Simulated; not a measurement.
The same ligand exchange along the group O, S, Te.

Calculated with an electronic-structure code (gas phase, PBE0-D4/def2-TZVP geometries, no zero-point term in ΔE). CBS: MP2 limit from def2 TZ/QZ plus the TZ coupled-cluster correction, frozen cores. This one scheme is used for every species. DFT in def2-TZVPP. Elements past krypton have def2 core potentials. For Te outer-core shells are correlated without core-valence functions, which leaves a few kJ/mol of doubt a bond. One conformer a species, not always the lowest.

| reaction | MP2/CBS(def2) (kcal/mol) | CCSD/CBS(def2) (kcal/mol) | PBE-D4 (kcal/mol) | r2SCAN-D4 (kcal/mol) | CCSD(T)/CBS(def2) (kcal/mol) |
| --- | --- | --- | --- | --- | --- |
| `OC[SiH2][SiH3]` + H–F → `OC[SiH2]F` + SiH₄ | -32.9 | -32.9 | -26.7 | -31.8 | -31.7 |
| `[SiH3][SiH2]CS` + H–F → `F[SiH2]CS` + SiH₄ | -33.1 | -33.2 | -27.3 | -32.6 | -32.1 |
| `[SiH3][SiH2]C[TeH]` + H–F → `F[SiH2]C[TeH]` + SiH₄ | -31.9 | -32.6 | -26.7 | -32.2 | -31.2 |

Largest T1 diagnostic: 0.012, for `OC[SiH2][SiH3]`.

Wall times of runs on species here: CCSD(T)/def2-TZVPP single point (8 runs), 0.25 s to 3.8 min each. They ran on 2 to 4 threads of various AMD EPYC, Arm Neoverse and Intel Xeon processors (where recorded). Some shared hosts; development build.
